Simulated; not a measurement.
**BF3H2Si: structure from calculated spectroscopic constants**

These gas-phase data were calculated for one isomer of BF3H2Si at PBE0-D3(BJ)/def2-SVP (harmonic, unscaled wavenumbers; equilibrium rotational constants with average atomic masses):

```
rotational constants            : 6.092, 2.519, 1.981 GHz
all wavenumbers above 1500 cm⁻¹ : 2611, 2267
```

Candidates:

(1) `FB[SiH](F)F`, a singlet
(2) `B[Si](F)(F)F`, a singlet
(3) `F[SiH2]B(F)F`, a singlet

Question: Which structure fits?

Answer: Candidate (1). The band at 2611 cm⁻¹ lies where the B–H stretch is expected; (3) has no mode between 2350 and 2900 cm⁻¹. The band at 2267 cm⁻¹ lies where the Si–H stretch is expected; (2) has no mode between 2000 and 2380 cm⁻¹.

The same quantities for all candidates:

|  | rotational constants (GHz) | wavenumbers above 1500 cm⁻¹ | E above the lowest, PBE0-D3(BJ)/def2-SVP (kcal/mol) |
| --- | --- | --- | --- |
| (1) | 6.092, 2.519, 1.981 | 2611, 2267 | 11.7 |
| (2) | 3.946, 3.584, 3.544 | 2723, 2615 | 12.9 |
| (3) | 7.013, 2.307, 1.772 | 2249, 2246 | 0.0 |

Harmonic stretches to hydrogen usually lie a few per cent above observed fundamentals. Each candidate is one conformer. Programs: an electronic-structure code.

Time and hardware: 7 timed runs behind this (inputs of 7 atoms) took 9.9 to 54 s of wall time each (median 37 s), on one thread of Intel Xeon 6975P-C (Granite Rapids). Launch command: `dft run input.yaml --threads 1 --pin off --max-ram 2610MiB --events-out events.jsonl --progress --plain --runs-dir runs`. The hosts were shared with other jobs. The program was a development build.
